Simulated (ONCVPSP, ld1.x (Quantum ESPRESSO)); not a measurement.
**Hardness and transferability of assorted potentials**

Generated with ld1.x 7.5 (TM, RRKJ, ultrasoft, PAW), atompaw 4.2 or ONCVPSP 4.0.1. The cutoff is in Ry: for ld1.x and atompaw files where the sum of valence levels is converged to 10 mRy in a Bessel basis, for ONCV files where the hardest occupied wave has 1 mHa per electron of residual kinetic energy. The error is the largest all-electron minus pseudo excitation energy over each file’s own four to seven test configurations (ionisations up to +4, promotions, holes and added fractions of an electron), all of which were solved. The labels leave out finer settings (local radius, basis sizes, second energies), which also bear on the numbers. Spin-polarised tests are not counted. The rows are a selection from randomly drawn settings: files with unsolved tests, undetermined cutoffs or missed reference levels are left out.

A true bound ghost makes a file unfit for plane-wave use even where its test errors are small: the radial tests pick states by their node count and pass the ghost by.

| element | potential | cutoff (Ry) | largest error (meV) | bound ghosts |
| --- | --- | --- | --- | --- |
| B | TM, PBEsol, non-relativistic, rc 1.50/2.70/2.35 (spd), local s, core correction yes, reference 2s2 2p1 | 18 | +156 | none |
| C | ONCV, PW91, scalar-relativistic, rc 1.25/2.25/2.15 (spd), local smoothed, core correction yes, reference 2s2 2p1, qcut 5.3/5.1/4.6, projectors 2/2/1 | 30 | +691 | none |
| Te | ONCV, LDA (Perdew-Wang 92), scalar-relativistic, rc 1.35/1.40/1.00 (spd), local smoothed, core correction yes, reference 4s2 4p6 4d10 5s2 5p3.5, qcut 7.8/12.5/8.3, projectors 3/2/2 | 389 | -9.5 | none |
| I | ONCV, PBEsol, fully relativistic, rc 1.40/1.55/1.50 (spd), local smoothed, core correction no, reference 4s2 4p6 4d10 5s2 5p4.75, qcut 7.5/8.3/8.5, projectors 2/2/1 | 70 | -863 | none |
| Hf | ONCV, PBE, scalar-relativistic, rc 1.55/1.35/2.00 (spd), local smoothed, core correction no, reference 5s2 5p6 5d2.5 6s1.5, qcut 6.8/4.9/5.6, projectors 2/1/2 | 113 | +39 | none |
| Hg | TM, LDA (PZ), scalar-relativistic, rc 1.90/1.50/1.85/2.05 (spdf), local smoothed, core correction no, reference 5p6 5d10 6s2 6p0 | 70 | +263 | s |
| Th | ONCV, PBE, fully relativistic, rc 2.95/1.90/3.40/3.50 (spdf), local smoothed, core correction yes, reference 6s2 6p6 6d2 7s2, qcut 4.6/4.3/4.1/2.8, projectors 3/1/3/2 | 64 | -25 | none |
| Md | ONCV, PBE, scalar-relativistic, rc 2.25/2.10/0.85/0.90 (spdf), local smoothed, core correction yes, reference 5d10 5f13 6s2 6p6 7s1.5, qcut 7.1/6/10/13.1, projectors 2/3/1/2 | 257 | -12 | s, p |

(1) Fill in the row for Br: RRKJ, PBE, scalar-relativistic, rc 1.05/1.80 (sp), local s, core correction no, reference 4s2 4p5.

(2) Fill in the row for Ti: ONCV, PBE, scalar-relativistic, rc 1.90/1.55/2.10 (spd), local smoothed, core correction yes, reference 3s2 3p6 3d2 4s2, qcut 7.1/8.5/6.6, projectors 2/2/2.

## Answers

(1) cutoff 110 Ry, largest error -51 meV, bound ghosts: p.

(2) cutoff 42 Ry, largest error +165 meV, bound ghosts: none.

Time and hardware: 10 timed runs behind this took 2.7 to 8.2 s of wall time each (median 4.3 s), on one thread (processor not recorded).
